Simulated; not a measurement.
Results of a calculation; reference values are marked as such.
Q: Ionisation of neutral actinium, [Rn] 6d1 7s2, to Ac+, [Rn] 7s2, under several functionals. Scalar-relativistic Kohn-Sham, spin-polarised, spherical densities, finite nucleus; open shells are filled with parallel spins first (spin-orbit coupling, left out, can overturn this in heavy ions); a radial shooting solver on a logarithmic mesh with Libxc functionals. The NIST Atomic Spectra Database gives 5.380 eV (measured). Rank these functionals by the error of their Delta-SCF ionisation energy: PBEsol; revPBE; LDA (Slater exchange, Perdew-Wang correlation); OLYP; BLYP; HCTH/407; TASK exchange with Perdew-Wang LDA correlation; SOGGA; exchange-only r2SCAN; Wu-Cohen GGA; BP86.

A: From best to worst: LDA (Slater exchange, Perdew-Wang correlation) 5.369 eV (-0.011); BP86 5.367 eV (-0.013); HCTH/407 5.358 eV (-0.022); Wu-Cohen GGA 5.270 eV (-0.110); PBEsol 5.268 eV (-0.112); revPBE 5.203 eV (-0.177); SOGGA 5.191 eV (-0.189); BLYP 5.033 eV (-0.348); OLYP 5.024 eV (-0.356); TASK exchange with Perdew-Wang LDA correlation 4.763 eV (-0.618); exchange-only r2SCAN 4.271 eV (-1.109). Open shells are spherical and high-spin; term and fine-structure splittings are not resolved. Spin-orbit splitting is averaged out at the scalar-relativistic level.

Time and hardware: 22 timed runs behind this took 0.36 to 0.49 s of wall time each (median 0.41 s), on one thread (processor not recorded).
